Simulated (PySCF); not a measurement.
## How methods differ on the ionisation energy of Es⁷¹⁺

Es⁷¹⁺ [Ar] 3d10 (1S) → Es⁷²⁺ [Ar] 3d9 (2D), as a difference of total energies. All numbers are calculated (PySCF 2.14, the spin-free X2C one-electron Hamiltonian (Gaussian nucleus), in an even-tempered Gaussian basis (17 s from 23 bohr⁻², ratio 2.5; 13 p from 30 bohr⁻², ratio 2.5; 7 d from 30 bohr⁻², ratio 2.5; 4 f from 120 bohr⁻², ratio 2.7; 3 g from 180 bohr⁻², ratio 2.7)). Correlated levels: outer shells: [Ne] frozen; virtual orbitals above 40 to 60 times the deepest correlated orbital energy dropped. The calculations carry no spin-orbit coupling.

```
                method  ionisation energy (eV)
                   UHF                  9074.2
                   LDA                  9068.3
                   PBE                  9067.7
                  PBE0                  9069.9
                r2SCAN                  9071.0
                 M06-L                  9074.1
                  BP86                  9068.2
    MP2 (outer shells)                  9075.9
SCS-MP2 (outer shells)                  9075.6
```

A first-order spin-orbit estimate (lowest level to lowest level, LS coupling) adds -106.2 eV.

Breit and QED terms and the two-electron picture change are absent.

For comparison: 8960 ± 60 eV (theoretical estimate listed by NIST; NIST Atomic Spectra Database, ionization energies).
